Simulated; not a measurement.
Reactions of CH$_{5}$ClOSSi (`CO[SiH](S)Cl`).

Computed with an electronic-structure code on PBE0-D4/def2-TZVP structures; ΔE is electronic, products minus reactants. CCSD(T)/CBS adds triple-zeta CCSD(T) − MP2 to the extrapolated MP2 energy (def2 sets, frozen cores). This one scheme is used for every species, atoms too. Double bonds are as drawn, so ΔE can hold a change between cis and trans. Functionals use def2-TZVPP. Open shells (•) are unrestricted, without spin–orbit coupling. Spin–orbit coupling would lower the free atoms: a little for F. Bonds to Ge, Se are less sure, by a few kJ/mol each and by 10 to 20 or more in all where they break to atoms, as the def2 sets lack core-valence functions. Scalar relativity is left out up to krypton. Each species was taken in one conformer, which may not be the lowest.

```
                                                              reaction  ωB97X-V (kJ/mol)  PBE0-D4 (kJ/mol)  MP2/CBS(def2) (kJ/mol)  CCSD(T)/CBS(def2) (kJ/mol)
`CO[SiH](S)Cl` + `[OH][GeH2][SeH]` → `C[Se][GeH2][OH]` + `O[SiH](S)Cl`               -46               -51                     -61                         -54
                                      `CO[SiH](S)Cl` → `C[Si](O)(S)Cl`              -110              -116                    -124                        -116
                          `CO[SiH](S)Cl` + H₂S → `S[SiH](S)Cl` + CH₃OH                49                37                      43                          47
                            `CO[SiH](S)Cl` + F• → `CO[Si](S)Cl`• + H–F              -170              -187                    -213                        -187
                         `CO[SiH](S)Cl` + HCl → `S[SiH](Cl)Cl` + CH₃OH                11                 4                       7                          11
                                  `CO[SiH](S)Cl` → `S[SiH2]Cl` + `C=O`               214               218                     224                         213
       `CO[SiH](S)Cl` + `CB(O)[SiH3]` → `CO[SiH](O)Cl` + `CB([SiH3])S`               -12               -11                     -18                         -16
                        `CO[SiH](S)Cl` + CH₃OH → `CO[SiH](Cl)OC` + H₂S               -53               -43                     -49                         -52
         `CO[SiH](S)Cl` + `OC[SiH2]Cl` → `OC[SiH](S)Cl` + `CO[SiH2]Cl`                -4                -3                      -5                          -4
          `CO[SiH](S)Cl` + `C/N=C\CCl` → `CO[Si](S)(Cl)Cl` + `C/C=N/C`              -185              -187                    -195                        -187
```

Largest T1 diagnostic: 0.015, for `C=O`.

Wall-clock times of runs on species here (2 to 13 atoms): PBE0-D4/def2-TZVPP single point (24 runs), 0.15 to 14 s each on 2 to 4 threads, plus one NVIDIA H100 GPU for 2 of the runs; wB97X-V/def2-TZVPP single point (24 runs), 0.4 to 22 s each on 2 to 4 threads, plus one NVIDIA H100 GPU for 2 of the runs; CCSD(T)/def2-TZVPP single point (24 runs), 0.25 s to 5.2 min each on 2 to 4 threads, plus one NVIDIA H100 GPU for 5 of the runs; PBE0-D4/def2-TZVP vibrational analysis (16 runs), 1.2 s to 3.1 min each on 2 threads, plus one NVIDIA H100 GPU for one of the runs. They ran on various AMD EPYC, Arm Neoverse and Intel Xeon processors (where recorded). Some hosts and some GPUs were shared, so the times are rough. The program was a development build.
